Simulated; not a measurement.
[TcO(CH3)4]- (C4H12OTc⁻), relaxed as a singlet with RKS PBE-D4/def2-SVPD, starting from the GFN2-xTB geometry. Force threshold 0.02 eV/Å.

In the def2 sets Tc takes a core potential; there is no spin–orbit coupling. The highest occupied level of the charge -1 singlet lies above zero (up to 0.92 eV). By energy differences its removal costs 2.04 eV (vertical, to the charge 0 doublet, at PBE0-D4/def2-TZVPD), and other spins of that charge weren't run. The relaxation made no stability test and no search for a lower SCF solution.

Start:

Cartesian coordinates in Å:
```
Tc -0.1891 -0.1682 0.7052
O -0.6047 -0.5397 2.2619
C 1.1450 1.5387 0.6020
H 0.7461 2.4318 1.0938
H 1.3267 1.8289 -0.4432
H 2.1332 1.3707 1.0423
C -1.5688 1.2454 -0.1897
H -1.3248 1.4100 -1.2497
H -1.5670 2.2369 0.2755
H -2.6109 0.9093 -0.1726
C -1.1117 -1.5099 -0.7273
H -2.2023 -1.4326 -0.7852
H -0.8968 -2.5663 -0.5341
H -0.7415 -1.3100 -1.7437
C 1.6005 -1.2162 0.0695
H 1.4881 -2.3030 -0.0082
H 2.4581 -1.0508 0.7303
H 1.9199 -0.8749 -0.9265
```

| step | energy (eV) | largest force component (eV/Å) | SCF passes |
| --- | --- | --- | --- |
| 1 | -8579.9867 | 1.287 | 23 |
| 2 | -8580.1322 | 0.736 | 23 |
| 3 | -8580.1353 | 0.514 | 24 |
| 4 | -8580.1420 | 0.063 | 23 |
| 5 | -8580.1446 | 0.011 | 22 |
| 6 (rejected) | -8580.1062 | 0.487 | 29 |
| 7 | -8580.1470 | 0.042 | 22 |
| 8 | -8580.1471 | 0.113 | 23 |
| 9 | -8580.1488 | 0.036 | 25 |
| 10 | -8580.1492 | 0.024 | 24 |
| 11 | -8580.1492 | 0.001 | 24 |

Force components are those of the run's own axes.

End:

```xyz
18

Tc   -0.194   -0.174    0.726
O    -0.618   -0.552    2.307
C     1.119    1.505    0.585
H     0.739    2.331    1.226
H     1.105    1.889   -0.460
H     2.180    1.293    0.848
C    -1.530    1.217   -0.194
H    -1.388    1.180   -1.297
H    -1.398    2.275    0.125
H    -2.581    0.904   -0.005
C    -1.084   -1.473   -0.717
H    -2.159   -1.274   -0.928
H    -0.963   -2.530   -0.391
H    -0.532   -1.379   -1.679
C     1.566   -1.185    0.061
H     1.419   -2.256   -0.206
H     2.357   -1.105    0.839
H     1.963   -0.668   -0.841
```

By distances, no bond broke or formed. The bond that changes most is Tc1–C15, from 2.17 to 2.14 Å (atoms count from 1).

The force fell under the threshold at step 5, but the optimiser went on and released 0.005 eV more. No frequencies were taken in this run, so the end may be a saddle point.

Hardware: 4 threads of Intel Xeon Platinum 8488C on a shared host. Wall time 25 s.
